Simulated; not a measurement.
Successive ionisation energies (eV) of one element, from differences of total energies of ions in their ground configurations, starting at charge 44: 2349.9, 2415.3, 2480.8, 2565.2, 2633.0, 2701.1, 2769.5, 2838.0, 3103.4, 3168.1, 3231.6, 3316.8, 3382.8, 3447.5, 3618.5, 3690.2, 6589.9, 6746.0, 6902.9, 7060.4, 7218.3, 7425.3. Calculated with a radial shooting solver on a logarithmic mesh with Libxc functionals: non-relativistic Kohn-Sham, TPSS, spin-polarised, spherical densities, point nucleus; open shells are filled with parallel spins first (spin-orbit coupling, left out, can overturn this in heavy ions); meta-GGA in the generalised Kohn-Sham scheme; relativity is left out, which matters for an element this heavy. Which element is it?

Answer. Radium (Z = 88). The first species listed is Ra44+ in [Kr] 4d8, the last Ra65+ in [Ar] 3d5.

Timing: 23 timed runs behind this took 0.09 to 0.15 s of wall time each (median 0.13 s), on one thread (processor not recorded).
